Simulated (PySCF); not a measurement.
C5H5, charge +1, singlet, at a GFN2-xTB geometry (a state made from the parent by changing its charge), atoms displaced at random by about 0.03 Å a coordinate; TPSS/STO-3G, gradient in PySCF.

PySCF was given this input:
```python
from pyscf import gto, scf, dft

mol = gto.Mole()
mol.atom = '''
    C     0.11867520   -1.10388699   -0.33533433
    C    -1.12017343   -0.50948624    0.18369476
    C    -0.77966411    0.79115148    0.46189483
    C     0.64271950    0.99637050    0.03433739
    C     1.14797830   -0.16626316   -0.41135798
    H     0.16580014   -2.14840875   -0.54954274
    H    -2.08305381   -1.02317030    0.31502402
    H    -1.43957617    1.62250175    0.77258217
    H     1.19589770    1.95047874    0.15670805
    H     2.17156096   -0.41456519   -0.73759233
'''
mol.basis = 'sto-3g'
mol.charge = 1
mol.verbose = 4
mol.build()

mf = dft.RKS(mol)
mf.xc = 'tpss'
mf.kernel()
g = mf.nuc_grad_method()
grad = g.kernel()
```

It wrote (shortened):

```
PySCF version 2.14.0

[INPUT] verbose = 4
[INPUT] num. atoms = 10
[INPUT] num. electrons = 34
[INPUT] charge = 1
[INPUT] spin (= nelec alpha-beta = 2S) = 0
[INPUT] symmetry False subgroup None
[INPUT] Mole.unit = angstrom
[INPUT] Symbol           X                Y                Z      unit          X                Y                Z       unit  Magmom
[INPUT]  1 C      0.118675200000  -1.103886990000  -0.335334330000 AA    0.224263625778  -2.086044083570  -0.633690043865 Bohr   0.0
[INPUT]  2 C     -1.120173430000  -0.509486240000   0.183694760000 AA   -2.116820994715  -0.962789457834   0.347132786918 Bohr   0.0
[INPUT]  3 C     -0.779664110000   0.791151480000   0.461894830000 AA   -1.473351637053   1.495059620244   0.872854727053 Bohr   0.0
[INPUT]  4 C      0.642719500000   0.996370500000   0.034337390000 AA    1.214563829917   1.882867363596   0.064888262932 Bohr   0.0
[INPUT]  5 C      1.147978300000  -0.166263160000  -0.411357980000 AA    2.169364583944  -0.314191837005  -0.777353921354 Bohr   0.0
[INPUT]  6 H      0.165800140000  -2.148408750000  -0.549542740000 AA    0.313316856015  -4.059904141119  -1.038485272343 Bohr   0.0
[INPUT]  7 H     -2.083053810000  -1.023170300000   0.315024020000 AA   -3.936401203632  -1.933511645789   0.595309120460 Bohr   0.0
[INPUT]  8 H     -1.439576170000   1.622501750000   0.772582170000 AA   -2.720404696750   3.066083944128   1.459968710022 Bohr   0.0
[INPUT]  9 H      1.195897700000   1.950478740000   0.156708050000 AA    2.259919125997   3.685870630387   0.296135296015 Bohr   0.0
[INPUT] 10 H      2.171560960000  -0.414565190000  -0.737592330000 AA    4.103655477198  -0.783414669878  -1.393847495280 Bohr   0.0

nuclear repulsion = 148.711812614017
number of shells = 20
number of NR pGTOs = 90
number of NR cGTOs = 30
basis = sto-3g
ecp = {}

******** <class 'pyscf.dft.rks.RKS'> ********
method = RKS
initial guess = minao
damping factor = 0
level_shift factor = 0
DIIS = <class 'pyscf.scf.diis.CDIIS'>
diis_start_cycle = 1
diis_space = 8
diis_damp = 0
SCF conv_tol = 1e-09
SCF conv_tol_grad = None
SCF max_cycles = 50
direct_scf = True
direct_scf_tol = 1e-13
XC library pyscf.dft.libxc version 7.1.2
    S. Lehtola, C. Steigemann, M. J. T. Oliveira, and M. A. L. Marques,  SoftwareX 7, 1–5 (2018)
XC functionals = tpss
    J. Tao, J. P. Perdew, V. N. Staroverov, and G. E. Scuseria,  Phys. Rev. Lett. 91, 146401 (2003)
    J. P. Perdew, J. Tao, V. N. Staroverov, and G. E. Scuseria,  J. Chem. Phys. 120, 6898 (2004)
    J. Tao, J. P. Perdew, V. N. Staroverov, and G. E. Scuseria,  Phys. Rev. Lett. 91, 146401 (2003)
    J. P. Perdew, J. Tao, V. N. Staroverov, and G. E. Scuseria,  J. Chem. Phys. 120, 6898 (2004)
radial grids:
    Treutler-Ahlrichs [JCP 102, 346 (1995); DOI:10.1063/1.469408] (M4) radial grids

becke partition: Becke, JCP 88, 2547 (1988); DOI:10.1063/1.454033
pruning grids: <function nwchem_prune>
grids dens level: 3
symmetrized grids: False
atomic radii adjust function: <function treutler_atomic_radii_adjust>
small_rho_cutoff = 0
Set gradient conv threshold to 3.16228e-05
Initial guess from minao.
tot grids = 119632
init E= -191.811441491668
  HOMO = -0.219883022329299  LUMO = -0.181694435887835  gap/eV = 1.03916
cycle= 1 E= -190.863893778348  delta_E= 0.948  |g|= 0.292  |ddm|= 4.38
  HOMO = -0.461670022643692  LUMO = -0.415291307435184  gap/eV = 1.26203
cycle= 2 E= -190.498921170687  delta_E= 0.365  |g|= 0.967  |ddm|= 2.76
  HOMO = -0.434143183911267  LUMO = -0.412634713719555  gap/eV = 0.58528
cycle= 3 E= -190.878028509598  delta_E= -0.379  |g|= 0.185  |ddm|=  2.7
  HOMO = -0.42056757782097  LUMO = -0.4046893127784  gap/eV = 0.43207
cycle= 4 E= -190.874143213577  delta_E= 0.00389  |g|= 0.208  |ddm|= 0.983
  HOMO = -0.414671923531602  LUMO = -0.403072456576628  gap/eV = 0.31564
cycle= 5 E= -190.882745401938  delta_E= -0.0086  |g|= 0.141  |ddm|= 1.07
  HOMO = -0.412978904409731  LUMO = -0.403902180129336  gap/eV = 0.24699
cycle= 6 E= -190.888983840851  delta_E= -0.00624  |g|= 0.0856  |ddm|= 0.666
  HOMO = -0.412699906867715  LUMO = -0.407172372314712  gap/eV = 0.15041
cycle= 7 E= -190.891592123626  delta_E= -0.00261  |g|= 0.0306  |ddm|= 0.15
  HOMO = -0.412462912212595  LUMO = -0.409917720893575  gap/eV = 0.06926
cycle= 8 E= -190.888480208438  delta_E= 0.00311  |g|= 0.0784  |ddm|= 0.34
  HOMO = -0.412803352339817  LUMO = -0.409643726311209  gap/eV = 0.08598
cycle= 9 E= -190.890885038435  delta_E= -0.0024  |g|= 0.0434  |ddm|= 0.536
  HOMO = -0.412523361540841  LUMO = -0.410019109333912  gap/eV = 0.06814
cycle= 10 E= -190.891696231622  delta_E= -0.000811  |g|= 0.0208  |ddm|= 0.28
  HOMO = -0.412077316594712  LUMO = -0.410445698960993  gap/eV = 0.04440
cycle= 11 E= -190.891800611131  delta_E= -0.000104  |g|= 0.0147  |ddm|= 0.0205
  HOMO = -0.412077935574066  LUMO = -0.410454788266447  gap/eV = 0.04417
cycle= 12 E= -190.891912212428  delta_E= -0.000112  |g|= 0.00395  |ddm|= 0.0834
  HOMO = -0.412075170230873  LUMO = -0.410458529266767  gap/eV = 0.04399
cycle= 13 E= -190.891920909501  delta_E= -8.7e-06  |g|= 3.42e-05  |ddm|= 0.0179
  HOMO = -0.4120753783671  LUMO = -0.410459257510392  gap/eV = 0.04398
cycle= 14 E= -190.891920909468  delta_E= 3.29e-11  |g|= 3.4e-05  |ddm|= 1.38e-05
  HOMO = -0.412074994930089  LUMO = -0.410458960452474  gap/eV = 0.04397
cycle= 15 E= -190.891920910074  delta_E= -6.06e-10  |g|= 7.5e-06  |ddm|= 0.000117
  HOMO = -0.412075452661798  LUMO = -0.410458929516991  gap/eV = 0.04399
Extra cycle  E= -190.891920804559  delta_E= 1.06e-07  |g|= 0.000436  |ddm|= 0.00199
SCF not converged.
SCF energy = -190.891920804559

WARN: Ground state RKS not converged

******** <class 'pyscf.grad.rks.Gradients'> for <class 'pyscf.dft.rks.RKS'> ********
unit = Eh/Bohr
grid_response = False
--------------- RKS gradients ---------------
         x                y                z
0 C     0.0392069827     0.0202180385    -0.0113976333
1 C     0.0176718958    -0.0231401872    -0.0137533135
2 C     0.0737689216     0.0091902229    -0.0043992375
3 C    -0.0493801586    -0.0516590921    -0.0066485910
4 C    -0.0748993045     0.0086936305     0.0271276513
5 H    -0.0082616834     0.0438212531     0.0136482942
6 H     0.0014940524     0.0018484375    -0.0003714525
7 H     0.0011344582    -0.0001936897    -0.0059958077
8 H    -0.0006070231    -0.0037514457     0.0007395098
9 H    -0.0001333425    -0.0050265602     0.0010616318
----------------------------------------------
```

Convergence was not reached.
